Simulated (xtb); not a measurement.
xtb was given this input:
```
$ xtb mol.xyz --gfn 2 --chrg 1 --opt vtight --json

# file mol.xyz
5

N      1.08535875     0.16828584    -0.16803934
C     -0.03919689     0.00604667    -0.06745058
O     -1.27338482    -0.09938552    -0.05438304
H      2.05464713     0.34456663    -0.43662401
H     -1.76040851    -0.35289453     0.68431916
```

Q: Give the total energy at the end of the optimisation at the level GFN2-xTB run with xtb 6.7.1.

A: -9.6404 Eh

Q: Estimate the HOMO-LUMO gap that GFN2-xTB returns for this input.

A: 6.85 eV
